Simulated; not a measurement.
Values are calculated unless marked as measured or tabulated.
Species: the einsteinium ion Es+. Configuration: [Xe] 4f14 5d10 5f11 6p6 7s1 7p2 (not the ground configuration).

Level of theory: scalar-relativistic Kohn-Sham, Wu-Cohen GGA, spin-unpolarised, spherical densities, point nucleus (a radial shooting solver on a logarithmic mesh with Libxc functionals).

Energy parts (eV):
| part | energy |
|---|---|
| total | -920398.54 |
| kinetic | 1124367.24 |
| electron-nucleus | -2366957.18 |
| Hartree | 336820.91 |
| exchange-correlation | -14629.51 |

Orbitals (lengths in bohr, moments of r in powers of bohr; <r^-3> diverges for s and p1/2):
orbital  occ.  eigenvalue (eV)  <r^-3>      <r>
1s          2        -139388.1       -  0.01216
2s          2        -26838.86       -  0.05104
2p          6        -21623.68   65430  0.04873
3s          2        -6946.083       -   0.1320
3p          6        -5524.634   16350   0.1382
3d         10        -4439.687    1685   0.1262
4s          2        -1858.023       -   0.2838
4p          6        -1395.841    4467   0.3093
4d         10        -982.6664   425.9   0.3197
4f         14        -562.0522   97.96   0.3101
5s          2        -441.1916       -   0.5772
5p          6        -293.6356    1144   0.6549
5d         10        -152.9728   91.36   0.7571
6s          0         -78.4298       -    1.254
6p          6         -42.9421   187.9    1.554
5f         11         -25.0284   11.27    1.080
7s          1         -14.2543       -    3.089
6d          0         -13.3500   7.816    2.355
7p          2          -8.0723   22.82    4.086

The highest occupied level is 7p at -8.072 eV. The configuration is held as typed, so some empty levels lie below it. Summed over all electrons, <r^2> = 93.68 bohr^2, which gives a Langevin (diamagnetic) susceptibility term of -74.2 x 10^-6 cm^3/mol.

The run behind this needed 0.29 s (wall time) on one thread (processor not recorded).
